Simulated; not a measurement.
Species: neutral darmstadtium. Configuration: [Hg] 5f14 6p5.5 6d9 7s1 7d0.5 (fractional occupations, a model configuration). Method: Dirac Kohn-Sham, PBEsol, spin-unpolarised, spherical densities, point nucleus; open shells fill j = l - 1/2 first; computed with a radial shooting solver on a logarithmic mesh with Libxc functionals.

Unscreened Slater integrals over Kohn-Sham orbitals (eV). Large and small components are both included. Empty in this configuration: 7d5/2.

integral             value
F0(7d3/2,7d3/2)     1.5644
F2(7d3/2,7d3/2)    0.86734
F0(7d3/2,6d5/2)     1.9747
F2(7d3/2,6d5/2)   0.079907
G2(7d3/2,6d5/2)  0.0069685
G4(7d3/2,6d5/2)  0.0054771
F0(7d3/2,6d3/2)     1.9754
F2(7d3/2,6d3/2)   0.068771
G0(7d3/2,6d3/2)  0.0055624
G2(7d3/2,6d3/2)  0.0063826
F0(7d3/2,7s1/2)     1.9721
G2(7d3/2,7s1/2)  0.0091282
F0(7d3/2,7d5/2)     1.5577
F2(7d3/2,7d5/2)    0.86718
G2(7d3/2,7d5/2)    0.86707
G4(7d3/2,7d5/2)    0.58043
F0(6d5/2,6d5/2)     12.743
F2(6d5/2,6d5/2)     6.6361
F4(6d5/2,6d5/2)     4.3887
F0(6d5/2,6d3/2)     13.254
F2(6d5/2,6d3/2)     6.8969
G2(6d5/2,6d3/2)     6.8580
G4(6d5/2,6d3/2)     4.5491
F0(6d5/2,7s1/2)     10.762
G2(6d5/2,7s1/2)     4.1536
F0(6d5/2,7d5/2)     1.9487
F2(6d5/2,7d5/2)   0.076274
F4(6d5/2,7d5/2)   0.014096
G0(6d5/2,7d5/2)  0.0071635
G2(6d5/2,7d5/2)  0.0080223
G4(6d5/2,7d5/2)  0.0061820
F0(6d3/2,6d3/2)     13.837
F2(6d3/2,6d3/2)     7.2580
F0(6d3/2,7s1/2)     11.028
G2(6d3/2,7s1/2)     3.7231
F0(6d3/2,7d5/2)     1.9495
F2(6d3/2,7d5/2)   0.066020
G2(6d3/2,7d5/2)  0.0080106
G4(6d3/2,7d5/2)  0.0060413
F0(7s1/2,7s1/2)     9.6970
F0(7s1/2,7d5/2)     1.9457
G2(7s1/2,7d5/2)  0.0069394
F0(7d5/2,7d5/2)     1.5513
F2(7d5/2,7d5/2)    0.86729
F4(7d5/2,7d5/2)    0.58147

The run behind this needed 0.41 s of wall time on one thread (processor not recorded).
